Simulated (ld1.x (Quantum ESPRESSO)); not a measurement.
## Cutoff test, Ru (Z = 44), TM

```
Element                 : ruthenium (Ru)
Generator               : ld1.x (Quantum ESPRESSO) 7.5
Type                    : norm-conserving Troullier–Martins (Kleinman–Bylander form)
Functional              : LDA (PZ)
Relativity              : scalar-relativistic
Frozen core             : [Kr]
Valence charge          : 8
Reference configuration : 4d7.5 5s0.5 5p0
Partial waves           : 5p (bound, empty): rc 2.75 bohr; 4d (bound): rc 1.80 bohr; 5s (bound): rc 2.35 bohr
Local potential         : the s channel
Core correction         : Bessel-smoothed model core inside 1.75 bohr
```

The pseudo-atom Hamiltonian at the reference potential is diagonalised in spherical Bessel functions j_l(qr) that vanish at 20 bohr, with q² up to the cutoff. All-electron valence levels (Ry): 5p -0.0598, 4d -0.3190, 5s -0.3005.

Problem. How do the lowest levels (Ry) of each channel move with the cutoff, and are there ghosts?

Solution.

| cutoff (Ry) | p #1 | d #1 | d #2 | s #1 | s #2 | f #1 | Σ f·Δε (mRy) |
| --- | --- | --- | --- | --- | --- | --- | --- |
| 8 | -0.0595 | 0.0571 | 0.1322 | -0.2974 | 0.0148 | 0.1107 | 2822.4 |
| 12 | -0.0596 | 0.0549 | 0.1223 | -0.2992 | 0.0146 | 0.1107 | 2804.8 |
| 18 | -0.0597 | -0.0094 | 0.0715 | -0.3003 | 0.0145 | 0.1107 | 2322.1 |
| 25 | -0.0597 | -0.1745 | 0.0645 | -0.3004 | 0.0145 | 0.1107 | 1083.4 |
| 40 | -0.0597 | -0.3120 | 0.0631 | -0.3005 | 0.0145 | 0.1107 | 52.2 |
| 50 | -0.0597 | -0.3185 | 0.0631 | -0.3005 | 0.0145 | 0.1107 | 3.5 |
| 60 | -0.0597 | -0.3189 | 0.0631 | -0.3005 | 0.0145 | 0.1107 | 0.7 |
| 80 | -0.0597 | -0.3189 | 0.0631 | -0.3005 | 0.0145 | 0.1107 | 0.4 |
| 400 | -0.0597 | -0.3190 | 0.0631 | -0.3005 | 0.0145 | 0.1107 | 0.0 |

Result: no extra level below or beside the all-electron valence levels (p, d, s, f tested); 10 mRy is reached at 50 Ry and 1 mRy at 60 Ry.

Its largest configuration-test error is -2165 meV.

The run behind this took 2 s (wall time) on one thread (processor not recorded).
